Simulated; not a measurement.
Results of a calculation; reference values are marked as such.
Q: The mean radii <r> (bohr) of the occupied orbitals of an atom or ion are listed with their occupations. Code: a radial shooting solver on a logarithmic mesh with Libxc functionals. Model: non-relativistic Kohn-Sham, PBE, spin-polarised, spherical densities, point nucleus.

| orbital | occ. | <r> |
|---|---|---|
| 1s up | 1 | 0.01542 |
| 1s down | 1 | 0.01542 |
| 2s up | 1 | 0.06414 |
| 2s down | 1 | 0.06412 |
| 2p up | 3 | 0.05403 |
| 2p down | 3 | 0.05401 |
| 3s up | 1 | 0.1540 |
| 3s down | 1 | 0.1541 |
| 3p up | 3 | 0.1453 |
| 3p down | 3 | 0.1454 |
| 3d up | 5 | 0.1250 |
| 3d down | 3 | 0.1251 |

Name the element and its charge. Open shells, if any, are filled with parallel spins first.

A: Z = 98, californium, charge +72: Cf72+ in [Ar] 3d8. The 1s radius gives Z: for a bare nucleus <r> = 1.5/Z, 0.01531 bohr for Z = 98, and screening makes it slightly larger (0.01542 here). The occupations add up to 26, and the charge is Z minus that.

The calculation behind this needed 0.11 s of wall time on one thread (processor not recorded).
